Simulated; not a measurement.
Spin states of TiF4, started from a rough parent molecule geometry. Each multiplicity (1, 3) was relaxed separately from this start (or a copy with other small noise):

```xyz
5

Ti     0.0158     0.0160     0.0271
F      1.0764     0.7873    -1.0082
F      0.8419    -1.0536     0.9865
F     -1.1059    -0.8739    -0.9485
F     -0.8282     1.1242     0.9431
```

Charge 0. Energies are electronic, without zero-point terms. Runs at multiplicity 5 are not shown (unconverged, doubtful or too high), so this orders the listed states alone. The multiplicity alone is fixed; the spatial state is the one that the search reached.

Problem. What spin state does PBE0/def2-TZVP (unrestricted) prefer here?

Solution. Singlet < triplet. The singlet lies lowest; the triplet follows 112.2 kcal/mol above it.

```json
[
 {"state": "singlet", "ΔE (kcal/mol)": "0.0", "<S²>": "0.00", "point group": "Td", "bonding": "same bonds, tetrahedral", "Hessian": "minimum"},
 {"state": "triplet", "ΔE (kcal/mol)": "112.2", "<S²>": "2.01", "point group": "C2v", "bonding": "four Ti–F bonds kept, but F3 and F5 drawn together (F–Ti–F 59°) into a side-on F₂⁻-like pair", "Hessian": "minimum"}
]
```

- singlet: distances Ti1–F2 1.740 Å, Ti1–F3 1.740 Å, Ti1–F4 1.740 Å, Ti1–F5 1.740 Å; angles at Ti1 109, 109, 109, 109, 109, 109°.
- triplet: distances Ti1–F2 1.766 Å, Ti1–F3 1.956 Å, Ti1–F4 1.766 Å, Ti1–F5 1.956 Å; angles at Ti1 59, 115, 115, 115, 115, 122°.
